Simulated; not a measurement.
Reactions of `N[SiH](N)N`.

Gas-phase electronic energies from the program, PBE0-D4/def2-TZVP geometries. CBS: MP2 limit from def2 TZ/QZ plus the TZ coupled-cluster correction, frozen cores. This one scheme is used for every species. def2 core potentials past Kr. For Mg, Sn outer-core shells are correlated without core-valence functions, which leaves a few kJ/mol of doubt a bond. One conformer a species, not always the lowest.

(1) Order these by ΔE at CCSD(T)/CBS, lowest first. (Estimate.)
A. `N[SiH](N)N` + `FC(F)=CCl` → `N[SiH](N)Cl` + `NC=C(F)F`
B. `N[SiH](N)N` + `B[CH2][SnH]([Cl])[Cl]` → `N[Si](N)(N)Cl` + `B[CH2][SnH2][Cl]`
C. `N[SiH](N)N` + CH₃NH₂ → `CN[SiH](N)N` + NH₃
D. `N[SiH](N)N` + `[SiH3][O][Mg][O][SiH3]` → `N[SiH](N)O[SiH3]` + `[NH2][Mg][O][SiH3]`
E. `N[SiH](N)N` + `CB[SiH3]` → `N[SiH](N)[SiH3]` + `CBN`

Largest T1 diagnostic: 0.012, for `NC=C(F)F`.

Answers

(1) E (-81.8 kJ/mol), A (-60.7 kJ/mol), B (-17.2 kJ/mol), C (-1.8 kJ/mol), D (+33.3 kJ/mol).

Wall times of runs on species here: PBE0-D4/def2-TZVP vibrational analysis (13 runs), 7.5 s to 4.1 min each. They ran on 2 to 4 threads of various AMD EPYC, Arm Neoverse and Intel Xeon processors (where recorded). Some shared hosts; development build.
